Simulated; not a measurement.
Born–Oppenheimer molecular dynamics of BClFH5N2 (10 atoms, charge 0, multiplicity 1). It starts at the highest image of a converged band. Of that band: The profile has 2 maxima (images 4, 8) with wells between them (image 7): this band takes more than one step, which may be the mechanism or a detour left from its start path. A vibrational analysis at the climbing image gives one clearly imaginary mode, 253i cm⁻¹: a first-order saddle point.

Level of theory: RKS PBE0/6-31G*.

```
ensemble                      : NVE (velocity Verlet)
time step                     : 0.5 fs
steps asked                   : 200
starting velocities drawn for : 300 K
seed                          : 8663
```

First frame:

```xyz
10
Properties=species:S:1:pos:R:3
B 0.015 0.070 0.102
N -0.004 0.044 1.652
H -0.884 -0.310 2.025
H 0.779 -0.442 2.084
N 1.229 -0.127 -0.563
H 2.071 0.280 -0.182
H 1.211 -0.053 -1.571
F -1.172 -0.119 -0.457
Cl 0.085 2.689 0.783
H 0.051 1.129 1.798
```

**Question.** What does the run give?

**Answer.** All steps were run.

| Property | Result |
| --- | --- |
| steps done | 200 |
| time covered | 100 fs |
| mean temperature over the second half | 411 K |
| spread of the potential energy over the second half | 4.4 meV per atom |
| mean potential energy of the second half above the start | -11.5 meV per atom |

The conserved energy stayed within 0.12 meV per atom of its start (net change -0.045 meV per atom), so the integration is sound. The kinetic energy rose, since the run started high on the potential surface and went downhill. It ends in pieces (BFH4N2 + ClH), so much of that is their flight and rotation, not heat. A run of 0.1 ps of so small a system gives no equilibrium averages. The orbitals stay closed-shell, which can raise the energy where a bond breaks towards radicals; this wasn't checked here.

**Question.** What happens to the structure?

**Answer.** Between its relaxed ends the band would form B1–Cl9, N2–H10 and break Cl9–H10. These pairs go: B1–Cl9 2.71 → 3.74 Å, N2–H10 1.10 → 2.57 Å, Cl9–H10 1.86 → 1.28 Å. In the last frame they stand as before the step (other bonds may differ from the relaxed reactants and products). It ends as BFH4N2 + ClH. Pairs count as bonded within 1.25 times the sum of covalent radii (0.12 Å more for H–H). This is one draw of velocities; another would differ in detail.

**Question.** How do temperature and energy run in time?

**Answer.** 
| time (fs) | T (K) | potential energy less start (eV) | conserved less start (meV/atom) |
| --- | --- | --- | --- |
| 0 | 300 | 0.000 | 0.00 |
| 3 | 215 | 0.088 | 0.06 |
| 6 | 137 | 0.170 | 0.09 |
| 9 | 169 | 0.136 | 0.03 |
| 12 | 135 | 0.171 | 0.05 |
| 15 | 93 | 0.215 | 0.09 |
| 18 | 170 | 0.135 | 0.03 |
| 21 | 206 | 0.098 | 0.04 |
| 24 | 164 | 0.141 | 0.08 |
| 27 | 198 | 0.106 | 0.05 |
| 30 | 257 | 0.045 | 0.05 |
| 33 | 249 | 0.053 | 0.04 |
| 36 | 220 | 0.083 | 0.07 |
| 39 | 312 | -0.012 | 0.01 |
| 42 | 284 | 0.017 | 0.05 |
| 45 | 247 | 0.056 | 0.07 |
| 48 | 361 | -0.062 | 0.03 |
| 51 | 374 | -0.076 | 0.04 |
| 54 | 397 | -0.100 | 0.01 |
| 57 | 409 | -0.112 | 0.06 |
| 60 | 422 | -0.126 | 0.05 |
| 63 | 451 | -0.156 | -0.01 |
| 66 | 418 | -0.121 | 0.11 |
| 69 | 522 | -0.230 | -0.03 |
| 72 | 428 | -0.132 | 0.07 |
| 75 | 446 | -0.150 | 0.01 |
| 78 | 397 | -0.100 | 0.08 |
| 81 | 438 | -0.143 | -0.03 |
| 84 | 346 | -0.047 | 0.09 |
| 87 | 429 | -0.134 | -0.01 |
| 90 | 389 | -0.092 | 0.08 |
| 93 | 408 | -0.112 | -0.03 |
| 96 | 314 | -0.013 | 0.09 |
| 99 | 402 | -0.105 | -0.01 |

The run took 7.1 min on 2 threads of Intel(R) Xeon(R) Platinum 8488C (Sapphire Rapids) (shared host), peak memory 0.2 GiB.
